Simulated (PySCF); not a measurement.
Se(Cl)(SMe) (CH₃ClSSe), SMILES CS[Se]Cl. Atoms are numbered in the order given.

```xyz
7

Se     0.2561     0.0331     0.8253
Cl     0.7719     1.8565    -0.3860
S     -0.2140    -1.4642    -0.6768
C     -1.9344    -1.0512    -1.1490
H     -2.6076    -1.1222    -0.2845
H     -2.2275    -1.7863    -1.9140
H     -1.9635    -0.0412    -1.5795
```
Charge 0, spin multiplicity 1.

The structure is a stationary point at B3LYP-D3(BJ)/def2-SVP. This is a generated structure with no PubChem entry under its InChIKey; it may be hypothetical. The values are those of a single conformer.

Calculation: M06-2X/def2-TZVP (PySCF).

ESP charges are fitted to the potential on shells at 1.4 to 2.0 van der Waals radii. Atomic charges (e):

```json
[
 {"atom": "Se1", "ESP fit": "0.09", "IAO": "0.24", "Löwdin": "-0.01", "Mulliken": "___", "meta-Löwdin": "0.23"},
 {"atom": "Cl2", "ESP fit": "-0.15", "IAO": "-0.27", "Löwdin": "-0.06", "Mulliken": "___", "meta-Löwdin": "-0.26"},
 {"atom": "S3", "ESP fit": "-0.06", "IAO": "0.04", "Löwdin": "0.27", "Mulliken": "___", "meta-Löwdin": "0.02"},
 {"atom": "C4", "ESP fit": "-0.34", "IAO": "-0.50", "Löwdin": "-0.54", "Mulliken": "-0.39", "meta-Löwdin": "-0.39"},
 {"atom": "H5", "ESP fit": "0.14", "IAO": "0.16", "Löwdin": "0.11", "Mulliken": "0.17", "meta-Löwdin": "0.13"},
 {"atom": "H6", "ESP fit": "0.19", "IAO": "0.17", "Löwdin": "0.12", "Mulliken": "0.16", "meta-Löwdin": "0.14"},
 {"atom": "H7", "ESP fit": "0.13", "IAO": "0.17", "Löwdin": "0.11", "Mulliken": "0.18", "meta-Löwdin": "0.14"}
]
```

Question: Complete the blanks. (Estimate from the structure and the level; the computed values follow.)

Answer: 
- Se1, Mulliken: 0.12
- Cl2, Mulliken: -0.21
- S3, Mulliken: -0.01

Question: Give the Mayer and Wiberg (Löwdin basis) orders of the bonds. (Estimate from the structure and the level; the computed values follow.)

Answer: 
```
bond     Mayer  Wiberg
-------  -----  ------
Se1–Cl2   0.97    1.50
Se1–S3    1.25    1.74
S3–C4     0.99    1.47
C4–H5     0.96    0.94
C4–H6     0.94    0.93
C4–H7     0.95    0.94
```
